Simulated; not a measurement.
Values are calculated unless marked as measured or tabulated.
All-electron atom: Md LXIX in [Ar] 3d10 4s2 4p3. Level of theory: scalar-relativistic Kohn-Sham, exchange-only LDA, spin-polarised, spherical densities, point nucleus; open shells are filled with parallel spins first (spin-orbit coupling, left out, can overturn this in heavy ions) (a radial shooting solver on a logarithmic mesh with Libxc functionals).

Unscreened Slater integrals over Kohn-Sham orbitals (eV). They are taken over the spin-up orbitals. Empty in this configuration: 4d.

integral    value
F0(4p,4p)  92.255
F2(4p,4p)  47.516
F0(4p,4s)  94.747
G1(4p,4s)  62.569
F0(4p,3d)  116.30
F2(4p,3d)  34.795
G1(4p,3d)  11.235
G3(4p,3d)  11.504
F0(4p,3p)  114.45
F2(4p,3p)  36.911
G0(4p,3p)  10.243
G2(4p,3p)  12.213
F0(4p,4d)  92.724
F2(4p,4d)  46.957
G1(4p,4d)  57.798
G3(4p,4d)  37.241
F0(4s,4s)  97.615
F0(4s,3d)  121.17
G2(4s,3d)  12.499
F0(4s,3p)  119.13
G1(4s,3p)  12.784
F0(4s,4d)  95.363
G2(4s,4d)  47.146
F0(3d,3d)  205.53
F2(3d,3d)  105.55
F4(3d,3d)  68.113
F0(3d,3p)  192.91
F2(3d,3p)  92.691
G1(3d,3p)  100.89
G3(3d,3p)  66.941
F0(3d,4d)  118.85
F2(3d,4d)  37.175
F4(3d,4d)  19.080
G0(3d,4d)  11.653
G2(3d,4d)  15.264
G4(3d,4d)  12.151
F0(3p,3p)  185.88
F2(3p,3p)  92.331
F0(3p,4d)  115.84
F2(3p,4d)  36.956
G1(3p,4d)  9.1003
G3(3p,4d)  9.6834
F0(4d,4d)  93.566
F2(4d,4d)  47.300
F4(4d,4d)  32.318

Derived for the open shells (J is the average intra-shell exchange parameter used in DFT+U). 4p: J = F2/5 = 9.503 eV.

Timing: the calculation behind this took 0.19 s (wall time) on one thread (processor not recorded).
